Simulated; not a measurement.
CH4B2O can be A, `B1CBO1`, or B, `OB1BC1`.

Calculated with an electronic-structure code (gas phase, PBE0-D4/def2-TZVP geometries, no zero-point term in ΔE). CBS: MP2 limit from def2 TZ/QZ plus the TZ coupled-cluster correction, frozen cores. Functionals use def2-TZVPP. One conformer a species, not always the lowest.

Problem. Which is lower in electronic energy at CCSD(T)/CBS, and by how much? (An estimate is asked.)

Solution. Computed: A, by 213.2 kJ/mol.

Problem. Give E(B) − E(A) in kJ/mol with CCSD/def2-TZVPP, CCSD(T)/def2-TZVPP, LDA (SPW92), PBE-D4, HF/def2-TZVPP, ωB97M-V, B2PLYP. (An estimate is asked.)

Solution. Computed: CCSD/def2-TZVPP 222.1, CCSD(T)/def2-TZVPP 215.4, LDA (SPW92) 188.7, PBE-D4 191.7, HF/def2-TZVPP 250.2, ωB97M-V 212.4, B2PLYP 213.0. None reverses the order clearly.

Problem. Does the order hold for the free energy at 298.15 K (harmonic terms from PBE0-D4)? (An estimate is asked.)

Solution. Computed: Yes: G(B) − G(A) = +209.1 kJ/mol, for one conformer each.

Largest T1 diagnostic: 0.014.

At CCSD(T), def2-SVP lies +14.6 kJ/mol from the extrapolated value and def2-TZVPP +2.2 kJ/mol. In def2-TZVPP, CCSD(T) changes the Hartree–Fock value by −34.8 kJ/mol (the triples alone add −6.7 kJ/mol) and MP2 changes it by −33.8 kJ/mol.

Wall times of runs on species here (8 atoms): CCSD(T)/def2-SVP single point (2 runs), 1.1 to 1.4 s each; PBE0-D4/def2-TZVPP single point (2 runs), 1.6 to 2.2 s each; PBE0-D4/def2-TZVP relaxation (2 runs), 17 to 21 s each; PBE0-D4/def2-TZVP vibrational analysis (2 runs), 45 to 60 s each. They ran on 2 threads of Arm Neoverse V1 or Arm Neoverse V2. The hosts were shared, and the program was a development build.
